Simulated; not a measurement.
Reactions of `C=C[SiH2]O`.

Gas-phase electronic energies from the program, PBE0-D4/def2-TZVP geometries. CCSD(T)/CBS adds triple-zeta CCSD(T) − MP2 to the extrapolated MP2 energy (def2 sets, frozen cores). This one scheme is used for every species, atoms too. Functionals use def2-TZVPP. No spin–orbit coupling; open shells (•) take unrestricted orbitals. Spin–orbit coupling would lower the free atoms: a little for F. Bonds to Ge are less sure, by a few kJ/mol each and by 10 to 20 or more in all where they break to atoms, as the def2 sets lack core-valence functions. Scalar relativity is left out up to krypton. One conformer a species, not always the lowest.

| reaction | ωB97X-V (kJ/mol) | CCSD(T)/CBS(def2) (kJ/mol) |
| --- | --- | --- |
| `C=C[SiH2]O` + `N[SiH](O)Cl` → `O[SiH2]N[SiH](O)Cl` + ethylene | -67 | -69 |
| `C=C[SiH2]O` → H• + `C=C[SiH2][O]`• | 510 | 529 |
| `C=C[SiH2]O` + `[F][GeH]([F])[F]` → `C=[CH][Ge]([F])([F])[F]` + silanol | 1 | -1 |
| `C=C[SiH2]O` → `C1OC[SiH2]1` | 192 | 216 |
| `C=C[SiH2]O` + F• → `C=C[SiH]O`• + H–F | -170 | -185 |
| `C=C[SiH2]O` + `[OH]`• → `C=C[SiH]O`• + H₂O | -106 | -119 |
| `C=C[SiH2]O` → `C[SiH2]C=O` | 104 | 122 |
| `C=C[SiH2]O` → `CC(=O)[SiH3]` | 116 | 135 |
| `C=C[SiH2]O` + `C#CCO` → `C#CCOC=C` + silanol | 47 | 55 |
| `C=C[SiH2]O` → ethylene + `O[SiH]` | 196 | 188 |

Largest T1 diagnostic: 0.027, for `C=C[SiH]O`•, so its coupled-cluster energy is less sure.

Wall times of runs on species here (2 to 12 atoms): PBE0-D4/def2-TZVPP single point (18 runs), 0.15 to 8.5 s each on 2 to 4 threads, plus one NVIDIA H100 GPU for one of the runs; PBE0-D4/def2-TZVP vibrational analysis (17 runs), 0.8 s to 4 min each on 2 to 4 threads. They ran on various AMD EPYC, Arm Neoverse and Intel Xeon processors (where recorded). Some hosts and some GPUs were shared, so the times are rough. The program was a development build.
